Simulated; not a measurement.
`CN(C)C#CC#CC#CC#CC#CC#CC#CC#N`, relaxed as a singlet with RKS PBE-D4/def2-SVP, starting from the GFN2-xTB geometry. Force threshold 0.03 eV/Å.

Start:

```xyz
25

C    -0.713    7.375    1.086
N     0.483    6.567    1.120
C     1.565    7.063    1.937
C     0.398    5.278    0.876
C     0.354    4.099    0.564
C     0.274    2.796    0.302
C     0.194    1.590    0.078
C     0.100    0.290   -0.151
C     0.007   -0.923   -0.349
C    -0.091   -2.222   -0.566
C    -0.184   -3.436   -0.765
C    -0.280   -4.734   -0.988
C    -0.366   -5.945   -1.203
C    -0.464   -7.245   -1.423
C    -0.559   -8.456   -1.619
C    -0.661   -9.763   -1.830
C    -0.756  -10.970   -2.022
C    -0.853  -12.294   -2.250
N    -0.936  -13.428   -2.449
H    -1.168    7.467    2.080
H    -1.439    6.928    0.409
H    -0.459    8.374    0.728
H     1.849    8.058    1.589
H     1.279    7.131    2.994
H     2.425    6.400    1.851
```

| step | energy (eV) | largest force component (eV/Å) | SCF passes |
| --- | --- | --- | --- |
| 1 | -20655.2101 | 3.423 | 31 |
| 2 | -20655.5768 | 0.526 | 26 |
| 3 | -20655.5945 | 0.211 | 26 |
| 4 | -20655.5976 | 0.176 | 26 |
| 5 | -20655.6003 | 0.105 | 26 |
| 6 | -20655.6022 | 0.080 | 25 |
| 7 | -20655.6037 | 0.067 | 25 |
| 8 | -20655.6047 | 0.069 | 25 |
| 9 | -20655.6054 | 0.080 | 25 |
| 10 | -20655.6060 | 0.070 | 25 |
| 11 | -20655.6065 | 0.060 | 25 |
| 12 | -20655.6070 | 0.043 | 25 |
| 13 | -20655.6074 | 0.022 | 25 |
| 14 | -20655.6076 | 0.017 | 25 |
| 15 (rejected) | -20655.6061 | 0.131 | 24 |
| 16 | -20655.6077 | 0.013 | 25 |
| 17 (rejected) | -20655.6077 | 0.049 | 24 |
| 18 | -20655.6079 | 0.007 | 25 |

Force components are those of the run's own axes.

End:

Cartesian coordinates in Å:
```
C -0.693 7.517 1.027
N 0.424 6.613 1.299
C 1.625 7.199 1.893
C 0.345 5.327 1.038
C 0.269 4.102 0.789
C 0.187 2.795 0.528
C 0.109 1.560 0.282
C 0.027 0.260 0.024
C -0.052 -0.979 -0.219
C -0.136 -2.277 -0.474
C -0.216 -3.516 -0.715
C -0.301 -4.815 -0.966
C -0.383 -6.054 -1.204
C -0.469 -7.356 -1.453
C -0.551 -8.591 -1.688
C -0.638 -9.901 -1.938
C -0.719 -11.127 -2.171
C -0.808 -12.458 -2.423
N -0.886 -13.620 -2.643
H -1.047 7.990 1.969
H -1.525 6.951 0.573
H -0.377 8.321 0.328
H 2.038 7.989 1.229
H 1.388 7.655 2.878
H 2.389 6.414 2.034
```

By distances, no bond broke or formed. The bond that changes most is C8–C9, from 1.23 to 1.27 Å (atoms count from 1).

The force fell under the threshold at step 13, but the optimiser went on. No frequencies were taken in this run, so the end may be a saddle point.

Hardware: 8 threads of Arm Neoverse V1 on a shared host. Wall time 39 s.
